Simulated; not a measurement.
All-electron atom: Ca VI in [Ne] 3s2 3p3. Method: Dirac Kohn-Sham, LDA (Slater exchange, Perdew-Wang correlation), spin-unpolarised, spherical densities, finite nucleus; open shells fill j = l - 1/2 first; Fermi nuclear charge, rms radius 3.4776 fm; computed with a radial shooting solver on a logarithmic mesh with Libxc functionals.

Normalised radial functions P(r) = r R(r) (large component), r in bohr:

r,1s1/2,2s1/2,2p1/2
0.007978,1.2087,0.3512,0.0168
0.01006,1.4587,0.4230,0.0256
0.01269,1.7414,0.5033,0.0389
0.016,2.0509,0.5897,0.0590
0.02018,2.3744,0.6768,0.0890
0.02545,2.6905,0.7561,0.1330
0.03209,2.9675,0.8139,0.1967
0.04047,3.1641,0.8314,0.2865
0.05104,3.2335,0.7851,0.4094
0.06437,3.1334,0.6492,0.5714
0.08118,2.8411,0.4019,0.7743
0.1024,2.3706,0.0357,1.0116
0.1291,1.7829,-0.4299,1.2638
0.1628,1.1779,-0.9373,1.4949
0.2053,0.6620,-1.3913,1.6552
0.259,0.3041,-1.6800,1.6920
0.3266,0.1086,-1.7175,1.5714
0.4118,0.0284,-1.4919,1.3002
0.5194,0.0050,-1.0860,0.9350
0.655,0.0005,-0.6458,0.5670
0.826,0.0000,-0.3024,0.2791
1.042,0.0000,-0.1060,0.1061
1.314,0.0000,-0.0260,0.0293
1.657,0.0000,-0.0041,0.0054
2.089,0.0000,-0.0004,0.0006
2.635,0.0000,0.0000,0.0000
3.323,0.0000,0.0000,0.0000

1s1/2: eigenvalue -4022.7 eV, 0 radial nodes, <r> = 0.0770 bohr, 90 % of the charge inside 0.138 bohr. 2s1/2: eigenvalue -494.35 eV, 1 radial node at r = 0.104 bohr, <r> = 0.364 bohr, 90 % of the charge inside 0.567 bohr. 2p1/2: eigenvalue -418.80 eV, 0 radial nodes, <r> = 0.325 bohr, 90 % of the charge inside 0.537 bohr.

Time and hardware: the calculation behind this took 0.06 s of wall time on one thread (processor not recorded).
